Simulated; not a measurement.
Results of a calculation; reference values are marked as such.
All-electron atom: Cm18+ in [Xe] 4f14 5d10. Level of theory: scalar-relativistic Kohn-Sham, BLYP, spin-polarised, spherical densities, finite nucleus; Fermi nuclear charge, rms radius 5.8153 fm (a radial shooting solver on a logarithmic mesh with Libxc functionals).

Radial electron density D(r) = 4 pi r^2 rho(r):

```
   r/bohr * D(r) (the largest magnitude, 190, reaches the edge; | marks zero)
0.0006788 |    *
 0.000891 |      *
  0.00116 |         *
 0.001523 |            *
 0.001983 |                 *
 0.002603 |                      *
 0.003389 |                            *
 0.004413 |                                 *
 0.005793 |                                      *
 0.007543 |                                        *
 0.009901 |                                       *
  0.01289 |                                    *
  0.01692 |                                   *
  0.02204 |                                      *
  0.02869 |                                               *
  0.03766 |                                                      *
  0.04904 |                                                   *
  0.06437 |                                            *
  0.08382 |                                              *
     0.11 |                                                    *
   0.1433 |                                            *
   0.1865 |                                 *
   0.2448 |                                     *
   0.3188 |                                   *
   0.4185 |                   *
   0.5449 |            *
   0.7153 |          *
   0.9314 |    *
    1.213 |*
    1.592 *
    2.073 *
```

D(r) has 4 maxima, at r = 0.00785, 0.0398, 0.112, 0.274 bohr, and minima at 0.0161, 0.0703, 0.196 bohr, inside which lie 1.83, 10.80, 30.12 electrons.

Run time: the calculation behind this took 0.31 s (wall time) on one thread (processor not recorded).
